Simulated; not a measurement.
Gas-phase electronic energies from the program, PBE0-D4/def2-TZVP geometries. CCSD(T)/CBS is the MP2 limit (def2-TZVPP, def2-QZVPP) plus CCSD(T) − MP2 in def2-TZVPP, frozen cores. DFT in def2-TZVPP. B3LYP here is the variant with VWN-RPA as its local correlation; programs differ in this. def2 core potentials past Kr. For In outer-core shells are correlated without core-valence functions, which leaves a few kJ/mol of doubt a bond. One conformer a species, not always the lowest.

Consider the substitution at a C–C bond: `Cc1cccc(C)c1` + `[OH][In]([F])[SH]` → `C[O][In]([F])[SH]` + toluene.

Is it downhill or uphill in electronic energy at CCSD(T)/CBS, and by how much? (An estimate is asked.)

Computed: Uphill: ΔE = +0.76 eV.

What do these levels give: PBE0-D4, r2SCAN, B3LYP, MP2/def2-TZVPP, HF/def2-QZVPP, HF/CBS(def2)? (An estimate is asked.)

The program gave: PBE0-D4 0.77, r2SCAN 0.74, B3LYP 0.66, MP2/def2-TZVPP 0.83, HF/def2-QZVPP 0.60, HF/CBS(def2) 0.60 eV.

Largest T1 diagnostic among the species: 0.016.

In def2-TZVPP, CCSD(T) changes the Hartree–Fock value by +0.14 eV (the triples alone add +0.01 eV) and MP2 changes it by +0.22 eV. The D4 term adds +0.04 eV with B3LYP and +0.02 eV with PBE0; it sums over pairs of atoms, weighted by their polarisabilities, and B3LYP, whose exchange is more repulsive, gets the larger term.

Wall times of runs on species here (6 to 18 atoms): PBE0-D4/def2-TZVPP single point (4 runs), 2.5 to 7.5 s each on 2 to 4 threads, plus one NVIDIA H100 GPU for 2 of the runs; PBE0-D4/def2-TZVP vibrational analysis (2 runs), 2 to 3.3 min each on 2 to 4 threads, plus one NVIDIA H100 GPU for one of the runs. They ran on AMD EPYC 7R13 or Intel Xeon at 2.8 GHz. The hosts and some GPUs were shared with other jobs. The program was a development build.
